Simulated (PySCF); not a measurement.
Here is a job for PySCF.
```python
from pyscf import gto, scf, dft, tdscf

mol = gto.Mole()
mol.atom = '''
    C    -0.01030605    0.12039198    0.84239216
    C     0.00777321    0.03042594   -0.68103923
    H    -0.90060325   -0.50218287    1.18466735
    H     0.87721669   -0.49440679    1.20530634
    H     0.01788960   -0.99414568   -1.16642992
    H    -0.87309007    0.53904978   -1.10608662
    H     0.89378407    0.54677798   -1.08557470
'''
mol.basis = '6-31+g*'
mol.charge = -1
mol.verbose = 4
mol.build()

mf = dft.RKS(mol)
mf.xc = 'lc_wpbe'
mf.kernel()
td = mf.TDA()
td.nstates = 5
td.kernel()
td.analyze()
```

### Question
What does this run give for the nuclear repulsion energy, total energy, HOMO-LUMO gap, excitation energies found, lowest excitation energy found?

### Answer

```json
{
  "nuclear_repulsion_energy": "36.2577 Eh",
  "total_energy": "-79.0842 Eh",
  "HOMO-LUMO gap": "6.78 eV",
  "excitation_energies_found": "3.04, 3.13, 3.65, 4.05, 4.46 eV",
  "lowest_excitation_energy_found": "3.04 eV"
}
```

The HOMO of this ethyl anion lies only 0.027 Eh below zero and the LUMO above zero, so all five excitations are above the threshold for losing the electron. They stand for a continuum cut down to a small basis: they and the gap would shift with more diffuse functions, and aren't bound excited states.
